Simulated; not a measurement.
AgF, charge -1, doublet, at a GFN2-xTB geometry (such geometries of metal compounds can be far from the true shape) (the multiplicity is a formal guess) (core potentials on Ag) (a gas-phase anion, which may not be bound at this level).

Input for the program:
Input:
```yaml
crystal:
  periodic: [false, false, false]
  atoms:
    - {symbol: Ag, position_ang: [-0.00000000, -0.00000000, -0.38161718]}
    - {symbol: F, position_ang: [0.00000000, 0.00000000, 1.99288972]}
basis:
  gaussian:
    orbitals: def2-SVP
hamiltonian:
  xc: {name: wB97X}
total_charge: -1
magnetization: {spin_polarized: true, initial_magnetization: 1}
```

Give the <S^2> at the level WB97X/def2-SVP run with an electronic-structure code.

0.754

What number of basis functions does WB97X/def2-SVP give?

45

Estimate the total energy that WB97X/def2-SVP returns for this input.

-246.7179 Eh

A gas-phase anion may not be bound at this level; its values then depend on the basis.
